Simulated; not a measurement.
Basis-set extrapolation for C2H8SSi2, SMILES `C[SiH]1[SiH2]CS1` (PBE0-D4/def2-TZVP geometry, frozen core, the Gaussian-basis code of the program). Multiplicity 1, RHF reference.

```tsv
	def2-TZVPP	def2-QZVPP
HF	-1055.875691	-1055.908174
MP2 correlation	-0.766048	-0.822259
CCSD(T) correlation	-0.869395	not run
```

Energies in hartree. Use E(X) = E(∞) + A·exp(−7.88·√X) for Hartree–Fock and E(X) = E(∞) + B·X^(−2.97) for correlation, with X = 3 and 4, and add CCSD(T) minus MP2 of the smaller set to the MP2 limit.

Question: What is the CCSD(T) energy at the basis-set limit?

Answer: HF limit: -1055.908174 + (-0.032483) × 0.13774 = -1055.91265. MP2 limit: -0.822259 + (-0.056211) × 0.74074 = -0.86390. Higher-order term: -0.869395 − (-0.766048) = -0.10335. Total: -1056.87990 hartree, 354.0 kJ/mol below CCSD(T)/def2-TZVPP.

Wall times of runs on this molecule (13 atoms): PBE0-D4/def2-TZVPP single point, 4.1 s; CCSD(T)/def2-TZVPP single point, 3.5 min. They ran on 4 threads of Intel Xeon 6975P-C. The hosts were shared, and the program was a development build.
